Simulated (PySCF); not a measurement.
# Which basis set comes closest?

Molecule: `InChI=1S/CBr3F/c2-1(3,4)5`.

Atoms are numbered as in `[F:1][C:2]([Br:3])([Br:4])[Br:5]`.

Geometry PBE0-D3(BJ)/def2-SVP throughout; GIAO in PySCF, gas phase, one conformer, non-relativistic; equivalent atoms averaged; functional PBE0.

Reference values (measured; G. Saielli, R. Bini, A. Bagno, Computational 19F NMR. 2. Organic compounds, RSC Adv. 2014, ESI (exp. from Berger-Braun-Kalinowski 1994 and Everett 1995)): δ(F1) = 6.9 ppm vs CFCl3. Computed shifts are taken against CFCl3, calculated as an isolated molecule at each level.

**Question.** How do the basis sets STO-3G, pcSseg-0, 6-31G, cc-pVDZ, 6-31G*, def2-SVP, aug-cc-pVDZ, pcSseg-1, cc-pVTZ, def2-TZVP, pcSseg-2 perform against the reference? Times are CPU seconds on shared hosts with different chips, so compare them loosely.

**Answer.** 
| basis set | functions | F1 | abs. error F | core-s |
| --- | --- | --- | --- | --- |
| STO-3G | 64 | -27.9 | 34.8 | 5.8 |
| pcSseg-0 | 93 | 7.3 | 0.4 | 9.6 |
| 6-31G | 99 | 15.7 | 8.8 | 12 |
| cc-pVDZ | 109 | 16.7 | 9.8 | 14 |
| 6-31G* | 124 | 17.6 | 10.7 | 16 |
| def2-SVP | 124 | 12.9 | 6.0 | 14 |
| aug-cc-pVDZ | 154 | 15.5 | 8.6 | 26 |
| pcSseg-1 | 157 | 14.5 | 7.6 | 30 |
| cc-pVTZ | 189 | 16.0 | 9.1 | 38 |
| def2-TZVP | 206 | 14.5 | 7.6 | 32 |
| pcSseg-2 | 261 | 15.0 | 8.1 | 39 |

For ¹⁹F the closest is pcSseg-0 (0.4 ppm) and the furthest STO-3G (34.8 ppm). Where a smaller basis beats a larger one, errors probably cancel; the largest sets show where the functional converges. One molecule is a small sample, and vibrational and solvent effects are absent from the calculation.

Relativistic effects, spin–orbit coupling among them, are left out; they matter for Br and for the light atoms bonded to it.

A small basis that lands close on one nucleus may do so by chance; judge by the trend and by all nuclei.

Hardware used for the timed runs behind this: one thread of Arm Neoverse V1 or Intel Xeon Platinum 8375C (where recorded). Some machines were shared with other jobs.
